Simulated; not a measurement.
Two structures of CH$_{6}$AlNO$_{2}$, closed shell, reached by relaxing down either side of one saddle point (PBE0-D4/def2-TZVP). Energies are electronic, without zero-point energy. Basis: def2-TZVPP and def2-QZVPP; cores frozen in the correlated methods. Extrapolation: Hartree–Fock as exp(−7.88 √X), correlation as X^−2.97. First:

| atom | x (Å) | y (Å) | z (Å) |
| --- | --- | --- | --- |
| Al1 | 0.9415 | -0.4517 | 0.6314 |
| N2 | -0.4023 | -0.3713 | -0.5140 |
| C3 | -1.2774 | 0.7446 | -0.7996 |
| O4 | 1.3838 | 0.8656 | 1.5956 |
| H5 | 0.9442 | 1.7119 | 1.5853 |
| O6 | 1.8671 | -1.8531 | 0.8320 |
| H7 | -0.6353 | -1.1801 | -1.0692 |
| H8 | -1.2175 | 1.0699 | -1.8454 |
| H9 | -1.0018 | 1.6055 | -0.1850 |
| H10 | -2.3289 | 0.5223 | -0.5798 |
| H11 | 1.7266 | -2.6634 | 0.3487 |

Second:

Al1  (1.250, -0.323, 1.018)
N2  (0.244, 0.441, -0.557)
C3  (-1.226, 0.476, -0.485)
O4  (1.981, 0.988, 1.603)
H5  (0.641, 1.372, -0.405)
O6  (0.904, -1.978, 1.138)
H7  (0.548, 0.126, -1.473)
H8  (-1.659, 1.089, -1.276)
H9  (-1.519, 0.889, 0.481)
H10  (-1.619, -0.538, -0.561)
H11  (0.455, -2.542, 0.516)
(Å)

Problem. Which bonds change from the first to the second?

Solution. CH₆AlNO₂ ([CH3][NH][Al]([OH])[OH]) → AlHO₂ ([O][Al][OH]) + CH₅N ([CH3][NH2]) (still joined by a long Al–N bond); bonds formed: N2–H5; bonds broken: O4–H5; bonds weakened to dative contacts: Al1–N2.

Problem. Give the saddle point's structure and its height above each. (To be estimated.)

Solution. By the calculation: 2.257 eV above the first and 0.318 eV above the second (CCSD(T) at an estimated basis limit (MP2 extrapolated from triple and quadruple zeta, plus CCSD(T) − MP2 in triple zeta)).
Al1  (1.172, -0.443, 0.875)
N2  (0.170, 0.353, -0.581)
C3  (-1.275, 0.567, -0.554)
O4  (1.703, 1.082, 1.180)
H5  (0.822, 1.143, 0.039)
O6  (1.169, -2.070, 1.306)
H7  (0.509, 0.251, -1.530)
H8  (-1.569, 1.397, -1.201)
H9  (-1.578, 0.820, 0.464)
H10  (-1.826, -0.325, -0.861)
H11  (0.703, -2.775, 0.864)
(Å)

The T1 diagnostic stays at or below 0.019.

Labels in which every atom is bracketed show which atoms are joined, not bond orders.

For scale, one of the runs: CCSD(T)/def2-TZVPP, 250 basis functions, launched by `dft run in.yaml --threads 4 --pin off --events-out ev --progress --plain --max-ram 9574MiB`. The run took 2.8 min on 4 CPU threads of an Arm Neoverse V1 (shared host), with 5.5 GiB of host memory at its peak.
